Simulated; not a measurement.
Calculated with an electronic-structure code (gas phase, PBE0-D4/def2-TZVP geometries, no zero-point term in ΔE). CBS: MP2 limit from def2 TZ/QZ plus the TZ coupled-cluster correction, frozen cores. This one scheme is used for every species. Functionals use def2-TZVPP. Each species was taken in one conformer, which may not be the lowest.

`BN(C)[SiH2]S` + H₂ → `BN(C)[SiH3]` + H₂S  (hydrogenolysis of the Si–S bond)

`BN(C)[SiH2]S`:

Z-matrix (Å, degrees):
```
C
N 1 1.461
H 1 1.095 2 111.2
H 1 1.090 2 109.6 3 120.0
H 1 1.095 2 111.2 3 -120.2
Si 2 1.752 1 112.9 3 62.9
B 2 1.396 1 121.4 3 -119.2
S 6 2.119 2 115.3 1 -172.8
H 6 1.485 2 108.7 1 -55.3
H 6 1.486 2 107.4 1 62.8
H 7 1.200 2 118.8 1 0.6
H 7 1.195 2 119.9 1 -179.1
H 8 1.344 6 94.9 2 -68.8
```

H₂:

```xyz
2

H     0.034   -0.300    0.220
H    -0.034    0.300   -0.220
```

`BN(C)[SiH3]`:

Z-matrix (Å, degrees):
```
C
N 1 1.458
H 1 1.090 2 109.8
H 1 1.095 2 111.1 3 120.0
H 1 1.095 2 111.1 3 -120.0
Si 2 1.751 1 115.8 3 -180.0
B 2 1.396 1 121.9 3 0.1
H 6 1.488 2 109.3 1 -58.8
H 6 1.488 2 109.3 1 58.7
H 6 1.479 2 109.3 1 180.0
H 7 1.197 2 119.3 1 180.0
H 7 1.200 2 119.3 1 -0.0
```

H₂S:

Cartesian coordinates in Å:
```
S 0.211 0.090 -0.576
H 0.629 0.478 0.638
H -0.840 -0.568 -0.063
```

Question: Is it downhill or uphill in electronic energy at CCSD(T)/CBS, and by how much? (Estimate.)

Answer: The calculation gave: Uphill: ΔE = +39.2 kJ/mol.

Question: What do these levels give: PBE-D4, ωB97X-V, ωB97M-V, B2PLYP, PBE, HF/def2-TZVPP, MP2/def2-TZVPP, CCSD/def2-TZVPP, MP2/def2-QZVPP, HF/CBS(def2), MP2/CBS(def2), CCSD/CBS(def2)? (Best estimate.)

Answer: Computed: PBE-D4 44.3, ωB97X-V 35.6, ωB97M-V 38.1, B2PLYP 31.9, PBE 37.2, HF/def2-TZVPP 11.8, MP2/def2-TZVPP 43.9, CCSD/def2-TZVPP 28.8, MP2/def2-QZVPP 46.5, HF/CBS(def2) 11.2, MP2/CBS(def2) 48.7, CCSD/CBS(def2) 33.6 kJ/mol.

Largest T1 diagnostic among the species: 0.012.

The D4 term adds +11.5 kJ/mol with B3LYP and +6.3 kJ/mol with PBE0; it sums over pairs of atoms, weighted by their polarisabilities, and B3LYP, whose exchange is more repulsive, gets the larger term. In def2-TZVPP, CCSD(T) changes the Hartree–Fock value by +22.7 kJ/mol (the triples alone add +5.7 kJ/mol) and MP2 changes it by +32.2 kJ/mol.

B3LYP here is the variant with VWN-RPA as its local correlation; programs differ in this.

Wall times of runs on species here (2 to 13 atoms): B97M-V/def2-TZVPP single point (3 runs), 0.15 to 18 s each on 2 threads; PBE0-D4/def2-TZVPP single point (4 runs), 0.05 to 4.9 s each on 2 to 4 threads; CCSD(T)/def2-QZVPP single point (2 runs), 0.15 to 8 s each on 2 threads; wB97X-V/def2-TZVPP single point (4 runs), 0.15 to 14 s each on 2 to 4 threads; PBE0-D4/def2-TZVP relaxation (4 runs), 0.15 to 52 s each on 2 to 4 threads; CCSD(T)/def2-TZVPP single point (4 runs), 0.1 s to 11 min each on 2 to 4 threads. The processor was Arm Neoverse V1 (where recorded). Some hosts were shared with other jobs. The program was a development build.
